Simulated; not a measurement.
Es XCIX, configuration 1s1. Calculated with a radial shooting solver on a logarithmic mesh with Libxc functionals: scalar-relativistic Kohn-Sham, LDA (Slater exchange, VWN5 correlation), spin-polarised, spherical densities, finite nucleus; open shells are filled with parallel spins first (spin-orbit coupling, left out, can overturn this in heavy ions); Fermi nuclear charge, rms radius 5.85 fm (estimated from 0.836 A^(1/3) + 0.57 fm).

Normalised radial functions P(r) = r R(r), r in bohr:

r          1s up
0.001277  4.2879
0.001535  4.7522
0.001845  5.2388
0.002218  5.7389
0.002666  6.2393
0.003205  6.7224
0.003852  7.1650
0.00463   7.5382
0.005566  7.8084
0.00669   7.9383
0.008042  7.8911
0.009666  7.6354
0.01162   7.1522
0.01397   6.4436
0.01679   5.5395
0.02018   4.5017
0.02426   3.4190
0.02916   2.3939
0.03505   1.5201
0.04212   0.8583
0.05063   0.4208
0.06086   0.1741
0.07316   0.0588
0.08794   0.0155
0.1057    0.0031
0.1271    0.0004
0.1527    0.0000

1s up: eigenvalue -156364 eV, 0 radial nodes, <r> = 0.0121 bohr, 90 % of the charge inside 0.0226 bohr.

Time and hardware: the calculation behind this took 0.04 s of wall time on one thread (processor not recorded).
